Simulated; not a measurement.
All-electron atom: U33+ in [Kr] 4d10 4f13. Calculated with a radial shooting solver on a logarithmic mesh with Libxc functionals: scalar-relativistic Kohn-Sham, exchange-only LDA, spin-polarised, spherical densities, point nucleus; open shells are filled with parallel spins first (spin-orbit coupling, left out, can overturn this in heavy ions).

Normalised radial functions P(r) = r R(r), r in bohr:

| r | 4s down | 4p up | 4f down |
|---|---|---|---|
| 0.0006953 | 0.2370 | 0.0062 | 0.0000 |
| 0.001005 | 0.3002 | 0.0112 | 0.0000 |
| 0.00144 | 0.3722 | 0.0199 | 0.0000 |
| 0.002081 | 0.4522 | 0.0357 | 0.0000 |
| 0.002982 | 0.5269 | 0.0629 | 0.0000 |
| 0.004274 | 0.5788 | 0.1093 | 0.0000 |
| 0.006176 | 0.5743 | 0.1885 | 0.0001 |
| 0.008852 | 0.4667 | 0.3105 | 0.0003 |
| 0.01279 | 0.2020 | 0.4883 | 0.0010 |
| 0.01833 | -0.2147 | 0.6945 | 0.0035 |
| 0.02649 | -0.6843 | 0.8497 | 0.0122 |
| 0.03796 | -0.8821 | 0.7648 | 0.0394 |
| 0.05441 | -0.4430 | 0.2416 | 0.1164 |
| 0.07862 | 0.6262 | -0.6719 | 0.3114 |
| 0.1127 | 1.2820 | -1.2154 | 0.6938 |
| 0.1628 | 0.2963 | -0.4265 | 1.2696 |
| 0.2334 | -1.5717 | 1.2822 | 1.7515 |
| 0.3372 | -2.0354 | 2.0114 | 1.7230 |
| 0.4833 | -0.9740 | 1.1696 | 1.1104 |
| 0.6927 | -0.1768 | 0.2748 | 0.4022 |
| 1.001 | -0.0084 | 0.0188 | 0.0589 |

4s down: eigenvalue -2355.4 eV, 3 radial nodes at r = 0.0154, 0.0643, 0.172 bohr, <r> = 0.316 bohr, 90 % of the charge inside 0.451 bohr. 4p up: eigenvalue -2017.7 eV, 2 radial nodes at r = 0.0605, 0.179 bohr, <r> = 0.339 bohr, 90 % of the charge inside 0.487 bohr. 4f down: eigenvalue -1324.7 eV, 0 radial nodes, <r> = 0.335 bohr, 90 % of the charge inside 0.510 bohr.

Timing: the calculation behind this took 0.34 s of wall time on one thread (processor not recorded).
